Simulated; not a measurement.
Reactions of C$_{3}$H$_{5}$FZn, SMILES `CC(F)=[CH][ZnH]`.

Gas-phase electronic energies from the program, PBE0-D4/def2-TZVP geometries. CCSD(T)/CBS is the MP2 limit (def2-TZVPP, def2-QZVPP) plus CCSD(T) − MP2 in def2-TZVPP, frozen cores. This one scheme is used for every species. Double bonds are as drawn, so ΔE can hold a change between cis and trans. DFT in def2-TZVPP. For Br outer-core shells are correlated without core-valence functions, which leaves a few kJ/mol of doubt a bond. Scalar relativity is left out up to krypton. One conformer a species, not always the lowest.

```csv
reaction,PBE0-D4 (eV),ωB97M-V (eV),CCSD(T)/CBS(def2) (eV)
`C/C(F)=[CH]\[ZnH]` + `C[SiH2]O` → `C[SiH2][O][ZnH]` + `C=C(C)F`,-0.73,-0.77,-0.83
`C/C(F)=[CH]\[ZnH]` + `NCF` → `FC[NH][ZnH]` + `C=C(C)F`,-0.18,-0.20,-0.23
`C/C(F)=[CH]\[ZnH]` + `CCCC` → `CC[CH2][ZnH]` + `C/C=C(/C)F`,0.20,0.23,0.23
`C/C(F)=[CH]\[ZnH]` + H₂O → `C/C(F)=C\O` + `[ZnH2]`,0.86,0.88,1.03
`C/C(F)=[CH]\[ZnH]` + H₂ → `C=C(C)F` + `[ZnH2]`,-0.22,-0.23,-0.16
`C/C(F)=[CH]\[ZnH]` + CH₃NH₂ → `C[NH][ZnH]` + `C=C(C)F`,-0.11,-0.13,-0.15
`C/C(F)=[CH]\[ZnH]` + HBr → `[ZnH][Br]` + `C=C(C)F`,-1.67,-1.66,-1.69
```

Largest T1 diagnostic: 0.016, for `[ZnH2]`.

Wall times of runs on species here: PBE0-D4/def2-TZVP vibrational analysis (12 runs), 0.15 s to 3.1 min each. They ran on 2 to 4 threads of various AMD EPYC, Arm Neoverse and Intel Xeon processors (where recorded), plus one NVIDIA H100 GPU for one of the runs. Some shared hosts and GPUs; development build.
